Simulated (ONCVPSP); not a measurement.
I (Z = 53): ONCV pseudisation with PW91, fully relativistic reference atom.

ONCVPSP 4.0.1 input, shortened (lines: element, Z, core and valence counts, functional; n l f; lmax; l rc ep ncon nbas qcut; lloc lpopt rc5 dvloc0; l nproj debl; icmod fcfact rcfact), PW91, fully relativistic:

```
  I 53.00    9    2  -109134      upf
    1    0    2.00
    2    0    2.00
    2    1    6.00
    3    0    2.00
    3    1    6.00
    3    2   10.00
    4    0    2.00
    4    1    6.00
    4    2   10.00
    5    0    2.00
    5    1    5.00
    2
    0    1.40    0.00    4    7    4.40
    1    1.65    0.00    3    6    5.50
    2    1.60    0.20    5    9    6.30
    4    5    0.90    0.00
    0    2    3.30
    1    2    1.80
    2    1    3.00
    0    0.00    0.00
```

Open shells are filled in proportion to 2j + 1.

Question: Is a potential produced?

Answer: No. ONCVPSP 4.0.1 stopped with "optimize: ERROR ps0norm > uunorm, code will stop": the continuity conditions at rc already need more norm inside rc than the all-electron wave has, so norm conservation cannot be met. It happened in the s channel.

Time and hardware: the ONCVPSP run behind this lasted 0.23 s of wall time on one thread (processor not recorded).
